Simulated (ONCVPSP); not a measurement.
PBEsol ONCV dataset for neptunium, scalar-relativistic all-electron reference.

- Element: Np (Z = 93)
- Generator: ONCVPSP 4.0.1
- Type: optimised norm-conserving Vanderbilt (ONCV)
- Functional: PBEsol
- Relativity: scalar-relativistic
- Frozen core: [Xe] 4f14 5d10
- Valence charge: 15
- Reference configuration: 5f4 6s2 6p6 6d1 7s2
- Partial waves: 6s+7s: rc 2.70 bohr, ncon 4, nbas 8, qcut 4.4 1/bohr, 2 projectors; 6p: rc 0.80 bohr, ncon 4, nbas 8, qcut 11.8 1/bohr, 2 projectors, debl 1.1 Ha; 6d: rc 4.00 bohr, ncon 5, nbas 9, qcut 4.2 1/bohr, 2 projectors, debl 3.3 Ha; 5f: rc 1.85 bohr, ncon 3, nbas 7, qcut 9.9 1/bohr, 1 projector
- Local potential: polynomial inside 0.70 bohr (lpopt 5, dvloc0 6 Ha)
- Core correction: none

All-electron outer shells of the reference configuration (PBEsol, scalar-relativistic, ld1.x):

| shell | level (eV) | outermost node (bohr) | outermost maximum (bohr) |
| --- | --- | --- | --- |
| 5d | -104.61 | 0.42 | 0.78 |
| 6s | -50.01 | 0.76 | 1.32 |
| 6p | -24.01 | 0.87 | 1.58 |
| 7s | -4.34 | 1.71 | 3.42 |
| 5f | -4.29 | 0.43 | 1.02 |
| 6d | -2.29 | 1.05 | 2.35 |
| 7p | -1.11 | 2.17 | 4.85 |

Question: Is a potential produced?

Answer: No. ONCVPSP 4.0.1 stopped with "oncvpsp: lschvkbb ERROR 2 1 100": the bound-state solver with the separable projectors failed. The 6p radius of 0.80 bohr lies inside the outermost node of the all-electron wave at 0.87 bohr.

The ONCVPSP run behind this lasted 3.1 s of wall time on one thread (processor not recorded).
